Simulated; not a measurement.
Species: U30+. Configuration: [Kr] 4d10 4f13 5s2 5p1 (not the ground configuration). Method: Dirac Kohn-Sham, HCTH/407, spin-unpolarised, spherical densities, finite nucleus; open shells fill j = l - 1/2 first; Fermi nuclear charge, rms radius 5.8571 fm; computed with a radial shooting solver on a logarithmic mesh with Libxc functionals.

Spin-orbit splittings of the eigenvalues, e(l+1/2) - e(l-1/2), with zeta = 2 splitting/(2l+1) and mean radii in bohr:

shell  occ.  splitting (eV)  zeta (eV)  <r> j=l-1/2  <r> j=l+1/2
2p        6            3828       2552      0.04575      0.05596
3p        6           885.6      590.4       0.1380       0.1563
3d       10           180.5      72.19       0.1346       0.1400
4p        6           238.0      158.7       0.3142       0.3486
4d       10           44.84      17.94       0.3428       0.3528
4f       13           12.21      3.488       0.3349       0.3395
5p        1           76.13      50.75       0.6197       0.6705
5d        0           14.37      5.747       0.6963       0.7100
5f        0           3.799      1.085       0.7481       0.7536
6p        0           34.51      23.01        1.032        1.093

Cost: the calculation behind this took 0.16 s of wall time on one thread of Arm Neoverse V2. The host was shared, so the time is rough.
